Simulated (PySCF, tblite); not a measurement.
Isomers of C6H9O2 (doublet state). Level: GFN2-xTB in tblite, geometry and Hessian alike; calculated harmonic values, unscaled, isolated species. The method is semi-empirical: single wavenumbers can be off by several per cent or more. One conformer each. Open shells enter through the occupations alone, without spin polarisation, and single modes of such species can be off by tens of per cent.

Electronic energies: B3LYP/pcH-1 single points on the GFN2-xTB geometries (PySCF, gas phase).

| SMILES | electronic energy, lowest = 0 (kJ/mol) |
| --- | --- |
| CC(C)[C]1OCC1=O | 92.1 |
| C=C[CH]CCOC=O | 42.3 |
| CC/C(C)=[C]\OC=O | 160.4 |
| COC(=O)[C@@H]1[CH]CC1 | 118.8 |
| [CH2]OC(=O)/C(C)=C\C | 70.8 |
| COCC(=O)[C@@H]1[CH]C1 | 245.7 |
| C[C](C)OC(C)=C=O | 211.1 |
| C[C@@H]1C[CH]C(=O)OC1 | 0.0 |
| CO[CH]CC1=C[C@H]1O | 355.2 |

Task: How do GFN2-xTB zero-point energies change the relative energies?

Result: 
| SMILES | ZPE (kJ/mol) | of it from modes above 1550 cm⁻¹ | electronic (kJ/mol) | with ZPE, lowest = 0 (kJ/mol) | lowest mode (cm⁻¹) | rings |
| --- | --- | --- | --- | --- | --- | --- |
| C[C@@H]1C[CH]C(=O)OC1 | 362.7 | 170.2 | 0.0 | 0.0 | 97 | 1 |
| C=C[CH]CCOC=O | 353.2 | 172.7 | 42.3 | 32.9 | 35 | 0 |
| [CH2]OC(=O)/C(C)=C\C | 349.7 | 184.6 | 70.8 | 57.8 | 33 | 0 |
| CC(C)[C]1OCC1=O | 360.6 | 173.4 | 92.1 | 90.0 | 17 | 1 |
| COC(=O)[C@@H]1[CH]CC1 | 354.8 | 171.9 | 118.8 | 111.0 | 13 | 1 |
| CC/C(C)=[C]\OC=O | 354.9 | 182.8 | 160.4 | 152.6 | 65 | 0 |
| C[C](C)OC(C)=C=O | 347.8 | 173.6 | 211.1 | 196.3 | 48 | 0 |
| COCC(=O)[C@@H]1[CH]C1 | 351.9 | 171.5 | 245.7 | 234.9 | 57 | 1 |
| CO[CH]CC1=C[C@H]1O | 349.4 | 176.6 | 355.2 | 342.0 | 36 | 1 |

The zero-point energies span 14.9 kJ/mol, from `C[C](C)OC(C)=C=O` to `C[C@@H]1C[CH]C(=O)OC1`. The order is unchanged.

Task: And how do the electronic energies of GFN2-xTB itself compare?

Result: `C[C@@H]1C[CH]C(=O)OC1` 0.0; `C=C[CH]CCOC=O` 109.8; `[CH2]OC(=O)/C(C)=C\C` 113.0; `CC(C)[C]1OCC1=O` 79.3; `COC(=O)[C@@H]1[CH]CC1` 109.4; `CC/C(C)=[C]\OC=O` 161.6; `C[C](C)OC(C)=C=O` 167.4; `COCC(=O)[C@@H]1[CH]C1` 258.9; `CO[CH]CC1=C[C@H]1O` 344.7 kJ/mol, lowest = 0. Against the energies above, taken from the same isomer `C[C@@H]1C[CH]C(=O)OC1`, the largest difference is 67.5 kJ/mol.

Task: What do entropy and thermal enthalpy add at 298.15 K and 1 bar (rigid rotor, harmonic oscillator, one conformer each)?

Result: 
```
               SMILES  point group  symmetry number  S (J/(mol K))  H − H(0) (kJ/mol)  ZPE + H − H(0) − TS (kJ/mol)
C[C@@H]1C[CH]C(=O)OC1           C1                1          364.6              22.92                         276.9
        C=C[CH]CCOC=O           C1                1          410.8              26.77                         257.4
     CC/C(C)=[C]\OC=O           C1                1          409.5              27.99                         260.8
     C[C](C)OC(C)=C=O           C1                1          426.0              30.33                         251.2
COCC(=O)[C@@H]1[CH]C1           C1                1          396.3              26.13                         259.8
   CO[CH]CC1=C[C@H]1O           C1                1          409.4              27.86                         255.2
```

S holds R ln(2S + 1) for the spin.

Not tabulated: `[CH2]OC(=O)/C(C)=C\C` (point group not settled); `CC(C)[C]1OCC1=O` (lowest mode only 17 cm⁻¹); `COC(=O)[C@@H]1[CH]CC1` (lowest mode only 13 cm⁻¹).

Wall times with 17 atoms in the input: PySCF (9 runs), 69 to 98 s each. They ran on one thread of various Arm Neoverse and Intel Xeon processors. The hosts were shared with other jobs, which can slow a run.
